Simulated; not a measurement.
Reaction (ligand exchange at a Zn–C bond): `FC[CH2][ZnH]` + `N=C(O)O` → `OC(O)=[N][ZnH]` + `CCF`

Isolated molecules relaxed with PBE0-D4/def2-TZVP; ΔE leaves out vibrations. CCSD(T)/CBS is the MP2 limit (def2-TZVPP, def2-QZVPP) plus CCSD(T) − MP2 in def2-TZVPP, frozen cores. Functionals use def2-TZVPP. Scalar relativity is left out up to krypton. Each species was taken in one conformer, which may not be the lowest.

```json
{"level": "r2SCAN-D4", "ΔE (kJ/mol)": "-57.0"}
{"level": "r2SCAN0", "ΔE (kJ/mol)": "-56.3"}
{"level": "RPA@PBE/def2-TZVPP", "ΔE (kJ/mol)": "-52.3"}
{"level": "CCSD/CBS(def2)", "ΔE (kJ/mol)": "-56.2"}
```

Task: What does CCSD(T)/CBS give? (Estimate.)

Result: Computed: -55.7 kJ/mol. The listed levels differ from it by -1.3, -0.6, 3.4, -0.5 kJ/mol.

Largest T1 diagnostic among the species: 0.016.

In def2-TZVPP, CCSD(T) changes the Hartree–Fock value by +9.7 kJ/mol (the triples alone add +0.6 kJ/mol) and MP2 changes it by +5.2 kJ/mol. Leaving LDA and LC-ωPBE aside and taking each functional with its dispersion term where it has one, the values, not all of them listed here, spread over 9.7 kJ/mol, from B2PLYP to ωB97M-V.

CCSD(T)/CBS has its own doubt, a few kJ/mol, so smaller differences from it don't rank the levels.

Wall times of runs on species here (7 to 9 atoms): LC-wPBE/def2-TZVPP single point (3 runs), 1.1 to 2 s each; PBE0-D4/def2-TZVP vibrational analysis (4 runs), 30 to 98 s each. They ran on 2 to 4 threads of AMD EPYC 9R45 or Arm Neoverse V2 (where recorded). Some hosts were shared, and the program was a development build.
